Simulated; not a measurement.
A set of 12 reactions (ligand exchange), with CCSD(T)/CBS values in kJ/mol:

```json
{"reaction": "`[BH2][SnH]([Cl])[O]C` + HCl → `C[O][SnH]([Cl])[Cl]` + BH₃", "ΔE": "-92.9"}
{"reaction": "`C[SiH2]C(C)S` + `[NH2][ZnH]` → `C[SiH2][NH][ZnH]` + `CCS`", "ΔE": "-73.6"}
{"reaction": "`[AlH2]/[CH]=[CH]/[SnH3]` + `C[SiH2]N` → `C[SiH2][NH][SnH3]` + `C=[CH][AlH2]`", "ΔE": "-28.3"}
{"reaction": "`C[O][Al]([SH])[Br]` + H₂S → `C[O][Al]([SH])[SH]` + HBr", "ΔE": "53.2"}
{"reaction": "`N[SiH2][NH][GeH2][NH2]` + `N[SiH](O)Cl` → `[NH2][GeH2][O][SiH](N)Cl` + `N[SiH2]N`", "ΔE": "-36.2"}
{"reaction": "`CS[SiH](C)S` + NH₃ → `C[SiH](N)S` + CH₃SH", "ΔE": "14.8"}
{"reaction": "`CCO[SiH2]P` + `[NH2][ZnH]` → `P[NH][ZnH]` + `CCO[SiH3]`", "ΔE": "37.6"}
{"reaction": "`[F][Al]([SiH3])[Cl]` + H₂S → `[F][Al]([SiH3])[SH]` + HCl", "ΔE": "49.2"}
{"reaction": "`[GeH3][CH]1[CH2][GaH]1` + `F[SiH](F)S` → `F[SiH](F)[S][GeH3]` + `[CH2]1[CH2][GaH]1`", "ΔE": "-5.7"}
{"reaction": "`C#[C][Ge]([F])([F])[F]` + CH₃OH → `C[O][Ge]([F])([F])[F]` + `C#C`", "ΔE": "-22.4"}
{"reaction": "`FB[SeH]` + `[OH][AlH][SH]` → `[OH][AlH][S]BF` + H₂Se", "ΔE": "-20.3"}
{"reaction": "`FCC([SiH3])Cl` + `CC(N)S` → `CC(S)N[SiH3]` + `FCCCl`", "ΔE": "-67.0"}
```

Calculated with an electronic-structure code (gas phase, PBE0-D4/def2-TZVP geometries, no zero-point term in ΔE). CCSD(T)/CBS is the MP2 limit (def2-TZVPP, def2-QZVPP) plus CCSD(T) − MP2 in def2-TZVPP, frozen cores. This one scheme is used for every species. Functionals use def2-TZVPP. B3LYP here is the variant with VWN-RPA as its local correlation; programs differ in this. def2 core potentials past Kr. For Br, Ga, Ge, Se, Sn outer-core shells are correlated without core-valence functions, which leaves a few kJ/mol of doubt a bond. Scalar relativity is left out up to krypton. Each species was taken in one conformer, which may not be the lowest. Close contacts that the SMILES don't draw, and that count in the energies: F···Al 2.04 Å in `[OH][AlH][S]BF`.

(1) Give the mean, mean absolute and largest difference (level minus CCSD(T)/CBS, kJ/mol) for: PBE-D4, r2SCAN-D4, PBE0-D4, ωB97M-V, B2PLYP, r2SCAN, PBE0, B3LYP, HF/def2-TZVPP, MP2/def2-TZVPP, SCS-MP2/def2-TZVPP, SCS-MP2/def2-QZVPP, HF/CBS(def2), CCSD/CBS(def2). (An estimate is asked.)

The largest T1 diagnostic in the set is 0.016, for `[NH2][ZnH]` (customary mark 0.02).

CCSD(T)/CBS is a level of theory with its own doubt, and the functionals carry their triple-zeta basis error, so these figures describe this set and don't rank the functionals.

Answers

(1) Computed: 
```json
{"level": "PBE-D4", "mean": "4.5", "mean absolute": "6.8", "largest": "10.2"}
{"level": "r2SCAN-D4", "mean": "-0.7", "mean absolute": "2.4", "largest": "-6.3"}
{"level": "PBE0-D4", "mean": "1.5", "mean absolute": "4.3", "largest": "-8.6"}
{"level": "ωB97M-V", "mean": "-1.3", "mean absolute": "2.5", "largest": "-7.2"}
{"level": "B2PLYP", "mean": "-1.4", "mean absolute": "3.4", "largest": "-7.0"}
{"level": "r2SCAN", "mean": "-0.7", "mean absolute": "2.4", "largest": "-6.9"}
{"level": "PBE0", "mean": "1.4", "mean absolute": "4.3", "largest": "-10.8"}
{"level": "B3LYP", "mean": "-0.1", "mean absolute": "4.9", "largest": "-11.5"}
{"level": "HF/def2-TZVPP", "mean": "-8.4", "mean absolute": "14.5", "largest": "-24.3"}
{"level": "MP2/def2-TZVPP", "mean": "-1.9", "mean absolute": "2.9", "largest": "-22.3"}
{"level": "SCS-MP2/def2-TZVPP", "mean": "-3.4", "mean absolute": "4.2", "largest": "-18.8"}
{"level": "SCS-MP2/def2-QZVPP", "mean": "-3.4", "mean absolute": "4.2", "largest": "-16.9"}
{"level": "HF/CBS(def2)", "mean": "-9.4", "mean absolute": "15.4", "largest": "-25.4"}
{"level": "CCSD/CBS(def2)", "mean": "-1.1", "mean absolute": "2.3", "largest": "-6.8"}
```

Wall-clock times of runs on species here (2 to 15 atoms): PBE-D4/def2-TZVPP single point (45 runs), 0.2 to 17 s each on 2 to 4 threads, plus one NVIDIA H100 GPU for 3 of the runs; r2SCAN-D4/def2-TZVPP single point (45 runs), 0.45 to 21 s each on 2 to 4 threads, plus one NVIDIA H100 GPU for 3 of the runs; CCSD(T)/def2-QZVPP single point (11 runs), 0.95 to 87 s each on 2 to 4 threads, plus one NVIDIA H100 GPU for 2 of the runs; wB97M-V/def2-TZVPP single point (45 runs), 0.7 to 34 s each on 2 to 4 threads, plus one NVIDIA H100 GPU for 3 of the runs; PBE0-D4/def2-TZVP relaxation (45 runs), 0.6 s to 6.3 min each on 2 to 4 threads, plus one NVIDIA H100 GPU for 5 of the runs; PBE0-D4/def2-TZVP vibrational analysis (31 runs), 1.5 s to 4 min each on 2 to 4 threads. They ran on various AMD EPYC, Arm Neoverse and Intel Xeon processors (where recorded). Some hosts and some GPUs were shared, and the program was a development build.
